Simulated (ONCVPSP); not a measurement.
# Transferability test, ONCV potential for Am (Z = 95)

americium, optimised norm-conserving Vanderbilt (ONCV), made with ONCVPSP 4.0.1 (LDA (Perdew-Zunger), scalar-relativistic). Core [Xe] 4f14 5d10, reference 5f6.5 6s2 6p6 6d0.5 7s2. Waves: 6s+7s: rc 2.65 bohr, ncon 5, nbas 9, qcut 5.9 1/bohr, 2 projectors; 6p: rc 2.45 bohr, ncon 5, nbas 8, qcut 5.1 1/bohr, 2 projectors, debl 3.7 Ha; 6d: rc 4.00 bohr, ncon 3, nbas 7, qcut 4.6 1/bohr, 2 projectors, debl 1.8 Ha; 5f: rc 1.10 bohr, ncon 3, nbas 8, qcut 9.3 1/bohr, 1 projector. Local part: polynomial inside 0.75 bohr (lpopt 5, dvloc0 3 Ha). Core correction: polynomial model core, fcfact 0.65.

Energies are relative to the spin-unpolarised reference configuration 5f6.5 6s2 6p6 6d0.5 7s2; without spin polarisation the order of configurations can differ from experiment.

**Question.** Give the all-electron excitation energy and the error of the potential for: 5f7 6s2 6p6 6d0 7s2; 5f7 6s2 6p6 6d0 7s1; 5f7 6s2 6p6 6d0 7s0; 5f6 6s2 6p6 6d1 7s2.

**Answer.**

| valence configuration | charge | ΔE all-electron (eV) | error AE − PS (meV) |
| --- | --- | --- | --- |
| 5f7 6s2 6p6 6d0 7s2 | 0 | -0.989 | -23 |
| 5f7 6s2 6p6 6d0 7s1 | +1 | 5.658 | -26 |
| 5f7 6s2 6p6 6d0 7s0 | +2 | 17.797 | -29 |
| 5f6 6s2 6p6 6d1 7s2 | 0 | 1.622 | +8.7 |

Levels in the configuration 5f7 6s2 6p6 6d0 7s2:

```csv
level,all-electron (eV),pseudo (eV)
5f,-2.684,-2.687
6s,-51.069,-51.001
6p,-23.026,-23.024
7s,-4.073,-4.072
```

Note: ghosts flagged at negative energy: s at -750.4 eV, p at -356.7 eV, d at -85.8 eV; GHOST(+) flagged for s at 5.2 eV. A true bound ghost makes a file unfit for plane-wave use.

The ONCVPSP run behind this took 7.7 s of wall time on one thread (processor not recorded).
